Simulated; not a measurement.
**Worked example: C2HF3 + HI → C2F3I + H2**

Species: C2HF3 (trifluoroethylene) `FC=C(F)F`, singlet; HI (hydrogen iodide), singlet; C2F3I (trifluoroiodoethylene) `FC(F)=C(F)I`, singlet; H2 (hydrogen), singlet. The partners trade H for I: C–H and H–I bonds give way to C–I and H–H.

Shapes, held fixed at every level: PBE0-D4/def2-TZVP. Programs: an electronic-structure code. The zero-point and thermal change to 298 K, harmonic and unscaled (PBE0-D4/def2-TZVP), is -11.0 kJ/mol.

At CCSD(T)/def2-TZVPP; 1 Eh = 2625.50 kJ/mol:

```
species  energy (Eh)
  C2HF3  -375.838148
     HI  -297.737430
  C2F3I  -672.370778
     H2    -1.172332
```

Problem. Work out ΔH(298 K) of the reaction at this level.

Solution. 
1. Products less reactants: (-672.370778) + (-1.172332) − [(-375.838148) + (-297.737430)] = 0.032468 Eh = +85.2 kJ/mol.
2. With the thermal change: +85.2 + (-11.0) = +74.2 kJ/mol.

Other levels give +69.8 (B3LYP-D4/def2-TZVPP) to +123.2 kJ/mol (HF/def2-SVP). No measured value is set beside it here. For atoms past krypton def2 sets carry core potentials with scalar relativity. Outer-core shells of I are correlated in most correlated rows, in sets that cover them unevenly.

Timing: 24 timed runs behind this (inputs of 2 to 6 atoms) took 0.05 to 48 s of wall time each (median 1.3 s), on 2 to 4 threads (processor not recorded). The program was a development build.
